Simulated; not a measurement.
Species: neutral copernicium. Configuration: [Rn] 5f14 6d9.75 7s2 7d0.25 (fractional occupations, a model configuration). Calculated with a radial shooting solver on a logarithmic mesh with Libxc functionals: Dirac Kohn-Sham, LDA (Slater exchange, Perdew-Wang correlation), spin-unpolarised, spherical densities, point nucleus; open shells fill j = l - 1/2 first.

Unscreened Slater integrals over Kohn-Sham orbitals (cm^-1). Large and small components are both included. Empty in this configuration: 7p1/2.

integral,value
"F0(7d3/2,7d3/2)",8370.7
"F2(7d3/2,7d3/2)",4906.4
"F0(7d3/2,6d5/2)",10211
"F2(7d3/2,6d5/2)",130.40
"G2(7d3/2,6d5/2)",2.9529
"G4(7d3/2,6d5/2)",2.3165
"F0(7d3/2,7s1/2)",10210
"G2(7d3/2,7s1/2)",4.5917
"F0(7d3/2,6d3/2)",10211
"F2(7d3/2,6d3/2)",109.29
"G0(7d3/2,6d3/2)",2.3219
"G2(7d3/2,6d3/2)",2.6449
"F0(7d3/2,7p1/2)",10208
"G1(7d3/2,7p1/2)",26.609
"F0(6d5/2,6d5/2)",110460
"F2(6d5/2,6d5/2)",57640
"F4(6d5/2,6d5/2)",38237
"F0(6d5/2,7s1/2)",92103
"G2(6d5/2,7s1/2)",34758
"F0(6d5/2,6d3/2)",115050
"F2(6d5/2,6d3/2)",59998
"G2(6d5/2,6d3/2)",59615
"G4(6d5/2,6d3/2)",39684
"F0(6d5/2,7p1/2)",76642
"G3(6d5/2,7p1/2)",17492
"F0(7s1/2,7s1/2)",82422
"F0(7s1/2,6d3/2)",94398
"G2(7s1/2,6d3/2)",30764
"F0(7s1/2,7p1/2)",71310
"G1(7s1/2,7p1/2)",45455
"F0(6d3/2,6d3/2)",120310
"F2(6d3/2,6d3/2)",63294
"F0(6d3/2,7p1/2)",77896
"G1(6d3/2,7p1/2)",21151
"F0(7p1/2,7p1/2)",63962

The calculation behind this needed 0.3 s of wall time on one thread (processor not recorded).
